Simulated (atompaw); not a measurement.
O (Z = 8): PAW (atompaw) pseudisation with LDA (PW92), scalar-relativistic reference atom.

Input for atompaw 4.2.0.5:

```
O 8
LDA-PW scalarrelativistic loggrid 1500 logderivrange -6 5 276
2 2 0 0 0 0
2 1 2
0 0 0
c
v
v
1
1.65 1.55 1.55 1.40
y
-2.85
n
y
-0.5
n
custom rrkj gramschmidtortho besselshape
2 0 vpsmatchnc
0.75
0.75
1.65
1.65
PWSCFOUT
UPFDX 0.0125d0 UPFXMIN -7.d0 UPFZMESH 8.d0
END
```

Command:

```bash
atompaw < O.input > O.log
```

Resulting log (summary file):

```
[... start of the log left out ...]
   2  1      2.0000000E+00 -3.1866261E+00

 Total energy
   Total                    :     -145.35586678212869
   Valence                  :      -36.47326534589713

 PAW parameters:
       lmax =            1
         rc =    1.6592703692682738
        irc =          988
   rc_shape =    1.5499473334357516
    rc_vloc =    1.5499473334357516
    rc_core =    1.4046200936833133
   Vloc: VPS match (norm-conservation) with l= 2;e=   0.0000E+00
   Projector type: RRKJ pseudization + Gram-Schmidt ortho.
   Bessel compensation charge shape zeroed at   1.5499E+00

 Number of basis functions     4
 No.   n  nodes  l      Energy         Cp coeff         Occ
  1    2    1    0   -0.4264599E+01  0.1000000E+01  0.2000000E+01
  2  999    2    0   -0.2850000E+01  0.5691741E-03  0.0000000E+00
  3    2    0    1   -0.3186626E+01  0.1000000E+01  0.2000000E+01
  4  999    1    1   -0.5000000E+00  0.1003898E+01  0.0000000E+00

 Eigenvalues of overlap operator (in the basis of projectors):
    1       -3.77943346E-01
    2        1.75318363E-01
    3        2.32512135E+00
    4        2.58349029E+01

The overlap operator has at least one negative eigenvalue!
It might be not positive definite...
Program is stopping.
This probably means that your projectors are too similar
or that your PAW basis is incomplete.
Advice: try to change your input parameters (f.i. : reference energies).
```

The run stopped because the overlap operator built from these waves and projectors is not positive definite.

The run took about 0.21 s on one core of a shared server CPU.
